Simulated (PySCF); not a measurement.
Isomers of C6H10F2O. Method: PySCF, PBE0-D3(BJ)/def2-SVP geometry optimisation, gas phase. Energies are electronic, without zero-point or thermal terms, for one conformer each. No frequencies were run at this level. Point groups hold within 0.08 Å.

Question: Order them by energy at this level, lowest first, and give relative energies in kcal/mol.
A. `[F:1][C@@H:2]1[CH2:3][CH2:4][CH2:5][O:6][CH2:7][C@H:8]1[F:9]` with F1–C2–C3–C4 155°, C2–C3–C4–C5 67°, C3–C4–C5–O6 -55°, C4–C5–O6–C7 80°
B. `[F:1][C@@H:2]1[CH2:3][CH2:4][O:5][CH2:6][C@@H:7]([F:8])[CH2:9]1` with F1–C2–C3–C4 -172°, C2–C3–C4–O5 70°, C3–C4–O5–C6 -96°, C4–O5–C6–C7 52°

Answer: B (0.0), A (2.8).

| SMILES | E (Eh) | E rel (kcal/mol) | dipole (D) | point group | A, B, C (MHz) |
| --- | --- | --- | --- | --- | --- |
| F[C@@H]1CCOC[C@@H](F)C1 | -508.64466 | 0.0 | 1.43 | C1 | 2217, 1455, 1095 |
| F[C@@H]1CCCOC[C@H]1F | -508.64027 | 2.8 | 3.31 | C1 | 2200, 1510, 990.6 |

Q: How do the relative energies change in single points at CAM-B3LYP/def2-SVPD (no added dispersion term) on the same geometries?

A: 
```tsv
SMILES	PBE0-D3(BJ)/def2-SVP (kcal/mol)	CAM-B3LYP/def2-SVPD (kcal/mol)	shift
F[C@@H]1CCOC[C@@H](F)C1	0.0	0.0	0.0
F[C@@H]1CCCOC[C@H]1F	2.8	1.8	-1.0
```

Each column counts from its own lowest isomer. The order is unchanged; the largest shift is 1.0 kcal/mol.

Q: As an exercise, what shares would exp(−E/RT) give at 298.15 K from these electronic energies alone (no entropy, no degeneracies)?

A: RT = 0.592 kcal/mol: F[C@@H]1CCOC[C@@H](F)C1 99.1 %, F[C@@H]1CCCOC[C@H]1F 0.9 %.

Wall-clock times with 19 atoms in the input: PBE0-D3(BJ)/def2-SVP geometry optimisation (2 runs), 3.7 to 4.3 min each; TDDFT CAM-B3LYP/def2-SVPD (2 runs), 3.2 to 6.3 min each. They ran on one thread (processor not recorded). This isn't a like-for-like benchmark.
